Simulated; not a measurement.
`[BH2][Al]1[SiH2][S]1` + `CCN` → `BNCC` + `[AlH]1[SiH2][S]1`  (cleavage of the B–Al bond)

Computed with an electronic-structure code on PBE0-D4/def2-TZVP structures; ΔE is electronic, products minus reactants. CBS: MP2 limit from def2 TZ/QZ plus the TZ coupled-cluster correction, frozen cores. DFT in def2-TZVPP. HSE06 is defined as in plane-wave codes. One conformer a species, not always the lowest.

```
             level  ΔE (kcal/mol)  difference from CCSD(T)/CBS
       LDA (SPW92)          -44.0                         -2.7
            PBE-D4          -40.0                          1.3
          HSE06-D4          -40.4                          0.9
            B2PLYP          -42.4                         -1.1
             HSE06          -40.2                          1.1
             BHLYP          -42.2                         -0.9
         CAM-B3LYP          -43.6                         -2.3
           LC-ωPBE          -41.7                         -0.4
  CCSD(T)/def2-SVP          -45.1                         -3.8
     HF/def2-TZVPP          -40.4                          0.9
    MP2/def2-TZVPP          -43.2                         -1.9
SCS-MP2/def2-TZVPP          -42.5                         -1.2
   CCSD/def2-TZVPP          -40.9                          0.4
     HF/def2-QZVPP          -40.5                          0.8
SCS-MP2/def2-QZVPP          -42.6                         -1.3
    CCSD/CBS(def2)          -41.0                          0.3
       CCSD(T)/CBS          -41.3                            0
```

Q: What do rigid-rotor, harmonic-oscillator terms from PBE0-D4/def2-TZVP frequencies (298.15 K, 1 bar) make of the CCSD(T)/CBS value? (Best estimate.)

A: the program gave: ΔZPE = -0.4 kcal/mol, ΔH = -42.3 kcal/mol, ΔS = -17 J/(mol·K), ΔG = -41.1 kcal/mol.

Largest T1 diagnostic among the species: 0.016.

At CCSD(T), def2-SVP lies −3.9 kcal/mol from the extrapolated value and def2-TZVPP +0.0 kcal/mol. Leaving LDA and LC-ωPBE aside and taking each functional with its dispersion term where it has one, the values, not all of them listed here, spread over 4.2 kcal/mol, from CAM-B3LYP-D4 to revPBE-D4. LDA lies −4.4 kcal/mol from PBE without D4. From BLYP to BHLYP (50 % exact exchange), in def2-TZVPP and without D4, ΔE moves by −1.4 kcal/mol.

CCSD(T)/CBS has its own doubt, a few kJ/mol and more with outer-core shells, so smaller differences from it don't rank the levels.

Wall times of runs on species here (6 to 12 atoms): CCSD(T)/def2-SVP single point (4 runs), 0.8 to 5 s each; PBE-D4/def2-TZVPP single point (4 runs), 1.2 to 3.3 s each; PBE0-D4/def2-TZVPP single point (4 runs), 1.2 to 3.6 s each; B3LYP-D4/def2-TZVPP single point (4 runs), 1.6 to 6 s each; PBE0-D4/def2-TZVP relaxation (4 runs), 7.5 to 33 s each; PBE0-D4/def2-TZVP vibrational analysis (4 runs), 47 s to 2.9 min each. They ran on 2 threads of Arm Neoverse V1 or Arm Neoverse V2 (where recorded). Some hosts were shared with other jobs. The program was a development build.
